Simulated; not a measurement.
A set of 12 reactions (hydrogenolysis), with CCSD(T)/CBS values in kJ/mol:

```
                                              reaction     ΔE
        `C[NH][GaH][CH2]F` + H₂ → `C[NH][GaH2]` + `CF`  -45.3
         `C[N](C)[Ge][Cl]` + H₂ → `C[N](C)[GeH]` + HCl  115.5
                `CO[SiH2]CS` + H₂ → `CO[SiH3]` + CH₃SH  -13.1
                       `C=C=NCS` + H₂ → `C=C=NC` + H₂S  -70.8
                     `C=CCOC=O` + H₂ → `COC=O` + `C=C`  -44.7
`[F][Sb]([SiH3])[SiH3]` + H₂ → `[F][SbH][SiH3]` + SiH₄   17.1
        `B[SiH]([GeH3])C=O` + H₂ → `B[SiH2]C=O` + GeH₄   11.8
    `[F][Al]1[NH]C[S]1` + H₂ → `C1[NH][AlH][S]1` + H–F  157.4
                `OC[Te][GeH3]` + H₂ → `OC[TeH]` + GeH₄   45.8
             `CC[Se][SiH3]` + H₂ → `C[Se][SiH3]` + CH₄  -64.4
      `N#C[Si](F)(Cl)Cl` + H₂ → `C#N` + `F[SiH](Cl)Cl`    2.3
                   `BB[SiH2]O` + H₂ → `B[SiH2]O` + BH₃   21.5
```

Computed with an electronic-structure code on PBE0-D4/def2-TZVP structures; ΔE is electronic, products minus reactants. CCSD(T)/CBS is the MP2 limit (def2-TZVPP, def2-QZVPP) plus CCSD(T) − MP2 in def2-TZVPP, frozen cores. This one scheme is used for every species. DFT in def2-TZVPP. B3LYP here is the variant with VWN-RPA as its local correlation; programs differ in this. Elements past krypton have def2 core potentials. For Ga, Ge, Sb, Se, Te outer-core shells are correlated without core-valence functions, which leaves a few kJ/mol of doubt a bond. Scalar relativity is left out up to krypton. Each species was taken in one conformer, which may not be the lowest. Close contacts that the SMILES don't draw, and that count in the energies: H···B 1.34 Å in `BB[SiH2]O`.

(1) Give the mean, mean absolute and largest difference (level minus CCSD(T)/CBS, kJ/mol) for: PBE-D4, r2SCAN-D4, PBE0-D4, B3LYP-D4, ωB97X-V, B2PLYP, r2SCAN, PBE0, HF/def2-TZVPP, SCS-MP2/def2-TZVPP, CCSD/def2-TZVPP, HF/CBS(def2), MP2/CBS(def2), CCSD/CBS(def2). (Estimate.)

The largest T1 diagnostic in the set is 0.016, for `B[SiH2]C=O` (customary mark 0.02).

CCSD(T)/CBS is a level of theory with its own doubt, and the functionals carry their triple-zeta basis error, so these figures describe this set and don't rank the functionals.

Answers

(1) The calculation gave: 
```csv
level,mean,mean absolute,largest
PBE-D4,6.8,7.8,38.7
r2SCAN-D4,4.5,5.3,23.3
PBE0-D4,1.0,3.8,17.9
B3LYP-D4,-2.0,3.6,-14.2
ωB97X-V,-4.9,4.9,-14.6
B2PLYP,-6.5,7.3,-16.5
r2SCAN,2.8,4.8,22.0
PBE0,-4.4,6.6,13.2
HF/def2-TZVPP,-33.1,33.1,-119.1
SCS-MP2/def2-TZVPP,-4.4,5.5,-21.9
CCSD/def2-TZVPP,-10.1,10.1,-27.2
HF/CBS(def2),-33.3,33.3,-118.3
MP2/CBS(def2),7.9,7.9,14.4
CCSD/CBS(def2),-6.1,6.1,-18.6
```

Wall times of runs on species here (2 to 13 atoms): PBE-D4/def2-TZVPP single point (36 runs), 0.1 to 8.5 s each on 2 to 4 threads; B3LYP-D4/def2-TZVPP single point (36 runs), 0.1 to 16 s each on 2 to 4 threads; wB97X-V/def2-TZVPP single point (36 runs), 0.15 to 22 s each on 2 to 4 threads; CCSD(T)/def2-QZVPP single point (12 runs), 0.15 to 33 s each on 2 to 4 threads, plus one NVIDIA H100 GPU for one of the runs; MP2/def2-QZVPP single point (23 runs), 7.5 to 67 s each on 2 to 4 threads, plus one NVIDIA H100 GPU for one of the runs; PBE0-D4/def2-TZVP vibrational analysis (33 runs), 0.15 s to 8.3 min each on 2 to 4 threads. They ran on various AMD EPYC, Arm Neoverse and Intel Xeon processors (where recorded). Some hosts and some GPUs were shared, and the program was a development build.
